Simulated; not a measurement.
Values are calculated unless marked as measured or tabulated.
Polarisability of the rubidium ion Rb8+, [Ar] 3d10 4s1, at imaginary frequency. Level of theory: scalar-relativistic Kohn-Sham, LB94 model potential, spin-unpolarised, spherical densities, finite nucleus; Fermi nuclear charge, rms radius 4.2036 fm (a radial shooting solver on a logarithmic mesh with Libxc functionals). Response by self-consistent Sternheimer equations with the Hartree and adiabatic LDA kernel, the relativistic mass of each level held fixed and spin-orbit coupling left out.

w (hartree),alpha1(iw) (bohr^3),alpha2(iw) (bohr^5)
0.00266,1.177,0.8503
0.0143,1.176,0.8503
0.0360,1.175,0.8500
0.0697,1.170,0.8494
0.118,1.158,0.8476
0.186,1.132,0.8437
0.280,1.080,0.8354
0.413,0.9876,0.8187
0.605,0.8433,0.7857
0.892,0.6550,0.7225
1.35,0.4609,0.6106
2.12,0.3049,0.4434
3.59,0.1975,0.2578
6.94,0.1150,0.1155
17.5,0.03990,0.03242

Static values: alpha1 = 1.177 bohr^3 (0.1744 angstrom^3; uncoupled 1.550), alpha2 = 0.8503 bohr^5, alpha3 = 1.289 bohr^7. C6 = 1.247, C8 = 6.090, triple-dipole C9 = 0.9476 atomic units. One-pole (London) frequency 4 C6 / (3 alpha1^2) = 1.201 hartree, against 5.722 for minus the highest occupied eigenvalue.

Time and hardware: the run behind this took 0.43 s of wall time on one thread (processor not recorded).
